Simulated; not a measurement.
Computed with an electronic-structure code on PBE0-D4/def2-TZVP structures; ΔE is electronic, products minus reactants. CBS: MP2 limit from def2 TZ/QZ plus the TZ coupled-cluster correction, frozen cores. DFT in def2-TZVPP. B3LYP here is the variant with VWN-RPA as its local correlation; programs differ in this. For Ga outer-core shells are correlated without core-valence functions, which leaves a few kJ/mol of doubt a bond. Scalar relativity is left out up to krypton. Each species was taken in one conformer, which may not be the lowest.

Consider the formal exchange of groups at a Ga–Cl bond: `[CH3][GaH][Cl]` + `C=COCC` → `[CH3][GaH2]` + `C=C(Cl)OCC`.

```
             level  ΔE (kJ/mol)  difference from CCSD(T)/CBS
            PBE-D4        190.8                        -14.1
          B3LYP-D4        200.0                         -4.9
           ωB97M-V        200.6                         -4.3
            B2PLYP        205.0                          0.1
            r2SCAN        201.0                         -3.9
    MP2/def2-TZVPP        204.9                          0.0
SCS-MP2/def2-TZVPP        204.1                         -0.8
   CCSD/def2-TZVPP        207.0                          2.1
     HF/def2-QZVPP        222.5                         17.6
     MP2/CBS(def2)        206.5                          1.6
       CCSD(T)/CBS        204.9                            0
```

Largest T1 diagnostic among the species: 0.012.

In def2-TZVPP, CCSD(T) changes the Hartree–Fock value by −19.6 kJ/mol (the triples alone add −3.8 kJ/mol) and MP2 changes it by −18.0 kJ/mol. From PBE to PBE0 (25 % exact exchange), in def2-TZVPP and without D4, ΔE moves by +7.9 kJ/mol.

CCSD(T)/CBS has its own doubt, a few kJ/mol and more with outer-core shells, so smaller differences from it don't rank the levels.

Wall times of runs on species here (7 to 13 atoms): PBE-D4/def2-TZVPP single point (4 runs), 1.6 to 7 s each on 2 to 4 threads, plus one NVIDIA H100 GPU for one of the runs; PBE0-D4/def2-TZVP vibrational analysis (3 runs), 51 s to 2.7 min each on 2 to 4 threads. They ran on AMD EPYC 7R13 or Arm Neoverse V1 (where recorded). Some hosts and some GPUs were shared with other jobs. The program was a development build.
